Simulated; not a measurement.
Reactions of C$_{3}$H$_{6}$F$_{2}$Si, SMILES `C[SiH2]C=C(F)F`.

Program: an electronic-structure code. Geometries: PBE0-D4/def2-TZVP. ΔE: electronic, gas phase. CCSD(T)/CBS adds triple-zeta CCSD(T) − MP2 to the extrapolated MP2 energy (def2 sets, frozen cores). This one scheme is used for every species. For Ge outer-core shells are correlated without core-valence functions, which leaves a few kJ/mol of doubt a bond. Scalar relativity is left out up to krypton. One conformer a species, not always the lowest.

Problem. Order these by ΔE at CCSD(T)/CBS, lowest first. (An estimate is asked.)
A. `C[SiH2]C=C(F)F` + `[OH][GeH3]` → `C[SiH2][O][GeH3]` + `C=C(F)F`
B. `C[SiH2]C=C(F)F` + `BS` → `BS[SiH2]C` + `C=C(F)F`
C. `C[SiH2]C=C(F)F` + `OC(Cl)Cl` → `C[SiH2]C(Cl)Cl` + `OC=C(F)F`
D. `C[SiH2]C=C(F)F` + `OBO` → `C[SiH2]B(O)O` + `C=C(F)F`
E. `C[SiH2]C=C(F)F` + `Cl[SiH2][O][GeH3]` → `C[SiH2]O[SiH2]Cl` + `FC(F)=[CH][GeH3]`
F. `C[SiH2]C=C(F)F` + `OC1=C(F)C1` → `C[SiH2]C1=C(F)C1` + `OC=C(F)F`
G. `C[SiH2]C=C(F)F` + `CCO` → `CCO[SiH2]C` + `C=C(F)F`
H. `C[SiH2]C=C(F)F` + H–F → `FC=C(F)F` + `C[SiH3]`

Solution. A (-99.4 kJ/mol), G (-83.8 kJ/mol), E (-57.6 kJ/mol), B (-44.0 kJ/mol), F (-2.7 kJ/mol), D (+45.5 kJ/mol), C (+56.9 kJ/mol), H (+134.9 kJ/mol).

Largest T1 diagnostic: 0.015, for `BS`.

Wall times of runs on species here: PBE0-D4/def2-TZVP vibrational analysis (15 runs), 1.2 s to 7.6 min each. They ran on 2 to 4 threads of various AMD EPYC, Arm Neoverse and Intel Xeon processors (where recorded). Some shared hosts; development build.
